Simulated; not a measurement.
Reactions of BClFH3OSi, SMILES `B[Si](O)(F)Cl`.

Computed with an electronic-structure code on PBE0-D4/def2-TZVP structures; ΔE is electronic, products minus reactants. CCSD(T)/CBS is the MP2 limit (def2-TZVPP, def2-QZVPP) plus CCSD(T) − MP2 in def2-TZVPP, frozen cores. This one scheme is used for every species. Functionals use def2-TZVPP. B3LYP here is the variant with VWN-RPA as its local correlation; programs differ in this. Elements past krypton have def2 core potentials. For Br, Ga, I outer-core shells are correlated without core-valence functions, which leaves a few kJ/mol of doubt a bond. Scalar relativity is left out up to krypton. Each species was taken in one conformer, which may not be the lowest. Close contacts that the SMILES don't draw, and that count in the energies: I···B 2.62 Å in `B[SiH](F)I`.

```json
{"reaction": "`B[Si](O)(F)Cl` + `CC(C)=CBr` → `B[Si](C)(F)Cl` + `C/C(O)=C/Br`", "CCSD(T)/CBS(def2) (eV)": "1.25"}
{"reaction": "`B[Si](O)(F)Cl` + CH₃SH → `O[Si](F)(Cl)CS` + BH₃", "CCSD(T)/CBS(def2) (eV)": "-0.26"}
{"reaction": "`B[Si](O)(F)Cl` + `F[SiH](Cl)I` → `O[Si](F)(Cl)Cl` + `B[SiH](F)I`", "CCSD(T)/CBS(def2) (eV)": "-0.07"}
{"reaction": "`B[Si](O)(F)Cl` + `[F][GaH][SH]` → `B[Si](O)(F)F` + `[SH][GaH][Cl]`", "CCSD(T)/CBS(def2) (eV)": "?"}
{"reaction": "`B[Si](O)(F)Cl` + `[OH][Ga]([Cl])[O][SiH3]` → `B[Si](F)(Cl)O[SiH3]` + `[OH][Ga]([OH])[Cl]`", "CCSD(T)/CBS(def2) (eV)": "-0.05"}
{"reaction": "`B[Si](O)(F)Cl` + H₂O → `O[Si](O)(F)Cl` + BH₃", "CCSD(T)/CBS(def2) (eV)": "-1.31"}
{"reaction": "`B[Si](O)(F)Cl` + `C=C(O)NC` → `CN[Si](O)(F)Cl` + `BC(=C)O`", "CCSD(T)/CBS(def2) (eV)": "-1.41"}
{"reaction": "`B[Si](O)(F)Cl` + `F[SiH2]O[SiH2][SiH3]` → `B[SiH2]O[SiH2]F` + `O[Si](F)([SiH3])Cl`", "CCSD(T)/CBS(def2) (eV)": "?"}
{"reaction": "`B[Si](O)(F)Cl` + `COC[SiH2]P` → `B[Si](O)(F)OC` + `P[SiH2]CCl`", "CCSD(T)/CBS(def2) (eV)": "-0.31"}
{"reaction": "`B[Si](O)(F)Cl` + `[SiH3]CC[SiH2]Cl` → `O[Si](F)([SiH3])Cl` + `BCC[SiH2]Cl`", "CCSD(T)/CBS(def2) (eV)": "?"}
```

(1) Fill in the missing values. (An estimate is asked.)

Largest T1 diagnostic: 0.014, for `[F][GaH][SH]`.

## Answers

(1) The calculation gave: `B[Si](O)(F)Cl` + `[F][GaH][SH]` → `B[Si](O)(F)F` + `[SH][GaH][Cl]`: -0.84 eV; `B[Si](O)(F)Cl` + `F[SiH2]O[SiH2][SiH3]` → `B[SiH2]O[SiH2]F` + `O[Si](F)([SiH3])Cl`: +0.02 eV; `B[Si](O)(F)Cl` + `[SiH3]CC[SiH2]Cl` → `O[Si](F)([SiH3])Cl` + `BCC[SiH2]Cl`: -0.29 eV.

Wall-clock times of runs on species here (3 to 14 atoms): PBE0-D4/def2-TZVPP single point (29 runs), 0.2 to 15 s each on 2 to 4 threads, plus one NVIDIA H100 GPU for one of the runs; MP2/def2-QZVPP single point (23 runs), 4.3 to 75 s each on 2 to 4 threads, plus one NVIDIA H100 GPU for 2 of the runs; PBE0-D4/def2-TZVP relaxation (29 runs), 0.8 s to 3.1 min each on 2 to 4 threads, plus one NVIDIA H100 GPU for 3 of the runs; CCSD(T)/def2-TZVPP single point (29 runs), 0.3 s to 7.5 min each on 2 to 4 threads, plus one NVIDIA H100 GPU for 4 of the runs. They ran on various AMD EPYC, Arm Neoverse and Intel Xeon processors (where recorded). Some hosts and some GPUs were shared with other jobs. The program was a development build.
